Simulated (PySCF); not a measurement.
## Ionisation energy of Lr⁶⁵⁺ by level of theory

Lr⁶⁵⁺ [Kr] 4d2 (3F) → Lr⁶⁶⁺ [Kr] 4d1 (2D), as a difference of total energies. Computed with PySCF 2.14 in an uncontracted even-tempered set (17 s from 11 bohr⁻², ratio 2.5; 14 p from 14 bohr⁻², ratio 2.5; 8 d from 14 bohr⁻², ratio 2.5; 4 f from 58 bohr⁻², ratio 2.7; 3 g from 88 bohr⁻², ratio 2.7), with the spin-free X2C one-electron Hamiltonian (Gaussian nucleus). Correlated levels: outer shells: [Ar] 3d10 frozen; virtual orbitals above 40 to 60 times the deepest correlated orbital energy dropped. The calculations carry no spin-orbit coupling.

```csv
method,ionisation energy (eV)
UHF,4483.9
MP2 (outer shells),4483.5
SCS-MP2 (outer shells),4483.5
CCSD (outer shells),4483.5
CCSD(T) (outer shells),4483.5
```

Spin-orbit coupling is strong in these open shells (close to jj coupling). The scalar numbers leave it out and a first-order estimate fails, so it can dominate the gap to the real levels.

Breit and QED terms and the two-electron picture change are absent.

For comparison: 4540 ± 30 eV (theoretical estimate listed by NIST; NIST Atomic Spectra Database, ionization energies).
